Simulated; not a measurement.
`[CH3][AlH][SiH2][SbH2]` + `[SH][GeH3]` → `[CH3][AlH][S][GeH3]` + `[SiH3][SbH2]`  (cleavage of the Al–Si bond)

Computed with an electronic-structure code on PBE0-D4/def2-TZVP structures; ΔE is electronic, products minus reactants. CCSD(T)/CBS adds triple-zeta CCSD(T) − MP2 to the extrapolated MP2 energy (def2 sets, frozen cores). Functionals use def2-TZVPP. Elements past krypton have def2 core potentials. For Ge, Sb outer-core shells are correlated without core-valence functions, which leaves a few kJ/mol of doubt a bond. Scalar relativity is left out up to krypton. One conformer a species, not always the lowest.

`[CH3][AlH][SiH2][SbH2]`:

Z-matrix (Å, degrees):
```
C
Al 1 1.955
H 1 1.093 2 111.7
H 1 1.092 2 111.9 3 121.6
H 1 1.095 2 109.9 3 -119.1
Si 2 2.413 1 119.9 3 -143.2
Sb 2 3.159 1 109.1 3 -84.2
H 2 1.590 1 124.9 3 41.3
H 6 1.487 2 124.4 1 -6.5
H 6 1.487 2 123.9 1 -166.8
H 7 1.709 2 85.0 1 -18.7
H 7 1.763 2 39.7 1 75.7
```

`[SH][GeH3]`:

Cartesian coordinates in Å:
```
S -1.251 0.521 1.062
Ge 0.492 -0.245 -0.088
H -1.896 0.988 -0.020
H 1.190 0.904 -0.831
H 0.042 -1.318 -1.091
H 1.423 -0.850 0.969
```

`[CH3][AlH][S][GeH3]`:

Z-matrix (Å, degrees):
```
C
Al 1 1.948
H 1 1.093 2 111.4
H 1 1.095 2 111.4 3 120.5
H 1 1.095 2 111.4 3 -120.5
S 2 2.185 1 121.2 3 179.4
H 2 1.583 1 124.3 3 -0.6
Ge 6 2.224 2 101.1 1 0.2
H 8 1.534 6 106.1 2 179.5
H 8 1.537 6 110.6 2 60.2
H 8 1.537 6 110.6 2 -61.2
```

`[SiH3][SbH2]`:

```xyz
7

Si    0.786   -0.333   -0.420
Sb   -1.381    1.010   -0.069
H     1.900    0.619   -0.674
H     0.621   -1.197   -1.619
H     1.132   -1.184    0.747
H    -0.882    1.461    1.501
H    -2.176   -0.377    0.534
```

```csv
level,ΔE (kJ/mol)
PBE-D4,-82.3
r2SCANh-D4,-98.6
ωB97M-V,-105.4
BLYP,-102.1
MP2/def2-SVP,-115.8
CCSD/def2-SVP,-111.5
MP2/def2-QZVPP,-109.0
HF/CBS(def2),-134.8
```

(1) What does CCSD(T)/CBS give? (An estimate is asked.)

Largest T1 diagnostic among the species: 0.014.

## Answers

(1) The program gave: -101.9 kJ/mol. The listed levels differ from it by 19.6, 3.3, -3.5, -0.2, -13.9, -9.6, -7.1, -32.9 kJ/mol.

At CCSD(T), def2-SVP lies −6.3 kJ/mol from the extrapolated value and def2-TZVPP −0.7 kJ/mol. From BLYP to BHLYP (50 % exact exchange), in def2-TZVPP and without D4, ΔE moves by −14.4 kJ/mol. In def2-TZVPP, CCSD(T) changes the Hartree–Fock value by +32.7 kJ/mol (the triples alone add +4.7 kJ/mol) and MP2 changes it by +25.7 kJ/mol.

CCSD(T)/CBS has its own doubt, a few kJ/mol and more with outer-core shells, so smaller differences from it don't rank the levels.

Wall-clock times of runs on species here (6 to 12 atoms): PBE-D4/def2-TZVPP single point (4 runs), 1.5 to 3.4 s each; r2SCANh-D4/def2-TZVPP single point (4 runs), 2.7 to 8 s each; B97M-V/def2-TZVPP single point (4 runs), 4 to 13 s each; wB97M-V/def2-TZVPP single point (4 runs), 6.5 to 17 s each; MP2/def2-QZVPP single point (3 runs), 7.5 to 32 s each; CCSD(T)/def2-TZVPP single point (4 runs), 13 s to 4.8 min each. They ran on 2 to 4 threads of Arm Neoverse V1 or Arm Neoverse V2 (where recorded). Some hosts were shared, so the times are rough. The program was a development build.
